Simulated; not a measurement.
Species: Rh II. Configuration: [Kr] 4d8. Calculated with a radial shooting solver on a logarithmic mesh with Libxc functionals: non-relativistic Kohn-Sham, LDA (Slater exchange, Perdew-Zunger correlation), spin-unpolarised, spherical densities, point nucleus; relativity is left out, which matters for an element this heavy.

X-ray form factor f0, the Fourier transform of the density (f0(0) = 44):

sin(theta)/lambda (1/angstrom),f0 (electrons)
0.05,43.337
0.1,41.523
0.15,38.968
0.2,36.109
0.25,33.270
0.3,30.638
0.4,26.268
0.5,23.048
0.6,20.670
0.8,17.180
1,14.278
1.25,11.121
1.5,8.728
2,6.137

The run behind this took 0.09 s (wall time) on one thread (processor not recorded).
